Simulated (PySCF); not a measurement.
Bonds: W1-N2, W1-C8, W1-C10, W1-C12, W1-C14, W1-C16, N2-C3, C3-C4, C8-O9, C10-O11, C12-O13, C14-O15, C16-O17. C4 carries H5, H6, H7.

Geometry: PBE0-D3(BJ)/def2-SVP; GIAO shifts from PySCF, gas phase, scalar relativity only through the core potential, averaged over equivalent atoms.

At KT2/pcSseg-1 (def2-TZVP on W) (276 basis functions, 2.4 min wall time (5 min CPU) on 2 threads of an Intel Xeon, shared host):
```csv
atoms,δ (ppm)
N2,228.0
C8,194.7
C10/C12/C14/C16,189.3
C3,115.4
C4,3.6
H5/H6/H7,2.14
O9,392.9
O11/O13/O15/O17,385.6
```

δ = σ(ref) − σ, references computed at the same level: NH3 for $^{15}$N (σref 264.30); TMS for $^{13}$C (σref 183.22) and $^{1}$H (σref 31.18); $^{17}$O (σref 330.66) vs H2O.

Estimate the result of repeating the calculation with PBE0/pcSseg-1 (def2-TZVP on W).

Answers


```csv
atoms,δ at PBE0/pcSseg-1 (def2-TZVP on W),change
N2,248.5,+20.5
C8,217.4,+22.7
C10/C12/C14/C16,212.2,+22.9
C3,127.5,+12.1
C4,2.8,-0.8
H5/H6/H7,2.11,-0.03
O9,411.1,+18.2
O11/O13/O15/O17,407.7,+22.1
```

References, each an isolated molecule treated in the same way: $^{15}$N (σ = 265.67 ppm) vs NH3; $^{13}$C (σ = 184.41 ppm), $^{1}$H (σ = 31.27 ppm) vs TMS; $^{17}$O (σ = 334.56 ppm) against H2O.

The largest change is at C10/C12/C14/C16 (carbon bonded to O, W). Cost: 276 basis functions, 3.1 min wall time (6.4 min CPU) on 2 threads of an Intel Xeon, shared host. The order of the carbon signals is the same at both levels.

W is described by an effective core potential, so it has no shielding of its own here; spin–orbit effects on the atoms bonded to it, which can be large, are absent, and the values of these neighbours are rough. Unscaled 17O shifts of doubly bonded oxygen tend to come out too high, by tens of ppm or more. Experimental scales use liquid or dissolved standards, which lie at an offset from isolated NH3 (liquid NH3: subtract about 20 ppm) and H2O (liquid H2O: subtract about 36 ppm). Unscaled 15N shifts of sp2 nitrogen often come out too high even then, by a few to some tens of ppm.
